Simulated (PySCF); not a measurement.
AlI2 (SMILES [I][Al+][I]), charge +1, singlet, at a GFN2-xTB geometry (such geometries of metal compounds can be far from the true shape) (all electrons, no relativity); HF/STO-3G run with PySCF.

This input is right and runs as meant.

Here is a job for PySCF.
```python
from pyscf import gto, scf

mol = gto.M(
    atom='''
Al    0.000000    0.000000    0.000000
I    -0.000000   -0.000000   -2.473770
I     0.000000    0.000000    2.473770
''',
    basis='sto-3g',
    charge=1,
    spin=0,
    verbose=5,
)

mf = scf.RHF(mol)
mf.kernel()
```

It converges to -13940.33763 Eh.

Edit:
```diff
     atom='''
-Al    0.000000    0.000000    0.000000
-I    -0.000000   -0.000000   -2.473770
-I     0.000000    0.000000    2.473770
+AI    0.00000000    0.00000000    0.00000000
+I    -0.00000000   -0.00000000   -2.47377043
+I     0.00000000    0.00000000    2.47377043
 ''',
```

### Question
What does the program do after this edit?

### Answer
The element symbol of atom 1 was typed as AI. The program stops before any SCF cycle: `RuntimeError: Unsupported atom symbol AI`.

Edit:
```diff
 mf = scf.RHF(mol)
+mf.max_cycle = 3
 mf.kernel()
```

### Question
What does the program do after this edit?

### Answer
max_cycle is too small for the SCF. The run doesn't converge: `SCF not converged.`.

Edit:
```diff
 ''',
-    basis='sto-3g',
+    basis='stto-3g',
     charge=1,
```

### Question
What happens when this is run?

### Answer
The basis name is misspelt as stto-3g. The program stops before any SCF cycle: `pyscf.lib.exceptions.BasisNotFoundError: stto-3g`.

Edit:
```diff
 ''',
-    basis='sto-3g',
+    basis='6-31g*',
     charge=1,
```

### Question
Predict the outcome of the edited job.

### Answer
6-31G* has no functions for one of the elements. The program stops before any SCF cycle: `pyscf.lib.exceptions.BasisNotFoundError: Basis set not found for I in 6-31g*`.
